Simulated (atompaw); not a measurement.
**Pa PAW (atompaw): all-electron and pseudo phase curves**

protactinium (Pa), PAW, made with atompaw 4.2.0.5 (PBEsol, scalar-relativistic). Core [Xe] 4f14 5d10, reference 5f2 6s2 6p6 6d1 7s1.5 7p0 (charge +0.5). Waves: 6s (bound): rc 2.75 bohr; 7s (bound): rc 3.00 bohr; 6p (bound): rc 2.25 bohr; 7p (bound, empty): rc 3.00 bohr; 6d (bound): rc 3.00 bohr; 6d channel at 1.55 Ry: rc 3.00 bohr; 5f (bound): rc 3.00 bohr; 5f channel at 1.45 Ry: rc 1.50 bohr. Local part: bessel scheme, radius 2.60 bohr. Core correction: smooth core density matched at 2.75 bohr. Augmentation charge: besselshape compensation charge, radius 2.95 bohr; PAW radius 3.00 bohr; waves and projectors: custom polynom2 7 10 vanderbiltortho.

The phase is arctan(r·u′/u) with u = r·R(r), unwrapped; energies in Ry, scanned from -6 to 5 Ry. A pole is an energy at which the radial function vanishes at the test radius. The pseudo phase is shifted by a multiple of π to meet the all-electron one at the reference energy, and phase errors are pseudo minus all-electron; the curves can meet again beyond the range given. Levels narrower than the energy grid can be missing from the lists of poles.

**Question.** For each channel, where are the poles, and over which energies does the pseudopotential scatter like the atom?

**Answer.**

| channel | radius (bohr) | reference energy (Ry) | poles, all-electron | poles, pseudo | unbroken range about the reference energy with phases within 0.05 rad | phase error 1 Ry above the reference energy (rad) |
| --- | --- | --- | --- | --- | --- | --- |
| s | 3.01 | -0.49 | -3.50, 2.43 | -3.50, 1.27 | below -0.1 | -0.102 |
| p | 3.01 | -0.23 | -1.58, 4.22 | -1.58, 4.35 | the whole range | +0.003 |
| d | 3.01 | -0.37 | 0.73 | 0.73 | below 3.1 | +0.000 |
| f | 3.01 | -0.38 | -0.24, 3.82 | -0.23, 4.41 | below 4.2 | +0.008 |

Phases in the p channel:

```json
{"E (Ry)": "-6.00", "all-electron": "1.420", "pseudo": "1.420"}
{"E (Ry)": "-5.52", "all-electron": "1.411", "pseudo": "1.411"}
{"E (Ry)": "-5.04", "all-electron": "1.401", "pseudo": "1.401"}
{"E (Ry)": "-4.56", "all-electron": "1.388", "pseudo": "1.388"}
{"E (Ry)": "-4.08", "all-electron": "1.371", "pseudo": "1.371"}
{"E (Ry)": "-3.60", "all-electron": "1.347", "pseudo": "1.347"}
{"E (Ry)": "-3.12", "all-electron": "1.307", "pseudo": "1.307"}
{"E (Ry)": "-2.64", "all-electron": "1.220", "pseudo": "1.220"}
{"E (Ry)": "-2.16", "all-electron": "0.674", "pseudo": "0.674"}
{"E (Ry)": "-1.68", "all-electron": "-1.509", "pseudo": "-1.509"}
{"E (Ry)": "-1.20", "all-electron": "-1.696", "pseudo": "-1.696"}
{"E (Ry)": "-0.72", "all-electron": "-1.782", "pseudo": "-1.782"}
{"E (Ry)": "-0.24", "all-electron": "-1.871", "pseudo": "-1.871"}
{"E (Ry)": "0.24", "all-electron": "-2.012", "pseudo": "-2.012"}
{"E (Ry)": "0.72", "all-electron": "-2.342", "pseudo": "-2.341"}
{"E (Ry)": "1.20", "all-electron": "-3.313", "pseudo": "-3.300"}
{"E (Ry)": "1.68", "all-electron": "-4.159", "pseudo": "-4.149"}
{"E (Ry)": "2.16", "all-electron": "-4.435", "pseudo": "-4.428"}
{"E (Ry)": "2.64", "all-electron": "-4.555", "pseudo": "-4.548"}
{"E (Ry)": "3.12", "all-electron": "-4.623", "pseudo": "-4.616"}
{"E (Ry)": "3.60", "all-electron": "-4.668", "pseudo": "-4.662"}
{"E (Ry)": "4.08", "all-electron": "-4.704", "pseudo": "-4.696"}
{"E (Ry)": "4.56", "all-electron": "-4.733", "pseudo": "-4.725"}
```

The atompaw run behind this took 19 s of wall time on one thread (processor not recorded).
